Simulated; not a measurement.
Consider the formal exchange of groups at the Si–C bond: `O[SiH2]CS` + `CCCO` → `O[SiH2]O` + `CCCCS`.

Gas-phase electronic energies from the program, PBE0-D4/def2-TZVP geometries. CCSD(T)/CBS is the MP2 limit (def2-TZVPP, def2-QZVPP) plus CCSD(T) − MP2 in def2-TZVPP, frozen cores. DFT in def2-TZVPP. B3LYP here is the variant with VWN-RPA as its local correlation; programs differ in this. HSE06 is defined as in plane-wave codes. Each species was taken in one conformer, which may not be the lowest.

`O[SiH2]CS`:

Cartesian coordinates in Å:
```
O -0.016 1.939 0.177
Si -0.746 0.582 -0.393
C 0.506 -0.812 -0.485
S 1.269 -1.022 1.151
H 0.569 1.787 0.926
H -1.299 0.930 -1.725
H -1.843 0.118 0.504
H 1.327 -0.529 -1.149
H 0.099 -1.759 -0.846
H 0.134 -1.235 1.838
```

`CCCO`:

```xyz
12

C    -0.179    0.689   -1.348
C    -0.473   -0.242   -0.185
C     0.485   -0.040    0.972
O     0.197   -0.857    2.086
H     0.834    0.539   -1.731
H    -0.873    0.526   -2.175
H    -0.265    1.737   -1.045
H    -0.412   -1.285   -0.521
H    -1.495   -0.092    0.178
H     1.520   -0.193    0.629
H     0.419    0.990    1.335
H     0.241   -1.774    1.806
```

`O[SiH2]O`:

```xyz
7

O     0.111    0.489    1.361
Si    0.395   -0.016   -0.175
O    -0.965   -0.456   -0.982
H    -0.388    1.299    1.480
H     0.964    1.071   -1.006
H     1.321   -1.159   -0.008
H    -1.439   -1.228   -0.668
```

`CCCCS`:

```xyz
15

C     1.477   -0.207   -1.592
C     0.461    0.546   -0.750
C    -0.244   -0.349    0.258
C    -1.251    0.407    1.102
S    -2.172   -0.625    2.271
H     2.253   -0.655   -0.965
H     1.969    0.452   -2.310
H     1.001   -1.015   -2.154
H     0.957    1.368   -0.222
H    -0.286    1.012   -1.403
H     0.500   -0.816    0.915
H    -0.752   -1.170   -0.258
H    -2.023    0.853    0.469
H    -0.774    1.227    1.645
H    -1.114   -1.029    2.993
```

| level | ΔE (kJ/mol) |
| --- | --- |
| PBE-D4 | -140.1 |
| r2SCAN0-D4 | -154.1 |
| revPBE | -140.3 |
| PBE0 | -146.6 |
| B3LYP | -152.3 |
| r2SCAN0 | -154.0 |
| HSE06 | -146.3 |
| SCS-MP2/def2-TZVPP | -162.9 |

Task: What does CCSD(T)/CBS give? (An estimate is asked.)

Result: The calculation gave: -158.1 kJ/mol. The listed levels differ from it by 18.0, 4.0, 17.8, 11.5, 5.8, 4.1, 11.8, -4.8 kJ/mol.

Largest T1 diagnostic among the species: 0.011.

From r2SCAN to r2SCAN0 (25 % exact exchange), in def2-TZVPP and without D4, ΔE moves by −3.1 kJ/mol. At CCSD(T), def2-SVP lies +11.8 kJ/mol from the extrapolated value and def2-TZVPP +1.1 kJ/mol.

CCSD(T)/CBS has its own doubt, a few kJ/mol and more with outer-core shells, so smaller differences from it don't rank the levels.

Wall times of runs on species here (7 to 15 atoms): PBE-D4/def2-TZVPP single point (4 runs), 0.95 to 3.8 s each; PBE0-D4/def2-TZVPP single point (4 runs), 0.9 to 4.6 s each; r2SCAN0-D4/def2-TZVPP single point (4 runs), 2 to 7.5 s each; PBE0-D4/def2-TZVP relaxation (4 runs), 6 to 37 s each; CCSD(T)/def2-TZVPP single point (4 runs), 11 s to 18 min each; PBE0-D4/def2-TZVP vibrational analysis (4 runs), 27 s to 4.7 min each. They ran on 2 to 4 threads of AMD EPYC 7B13 or Arm Neoverse V1 (where recorded). Some hosts were shared, so the times are rough. The program was a development build.
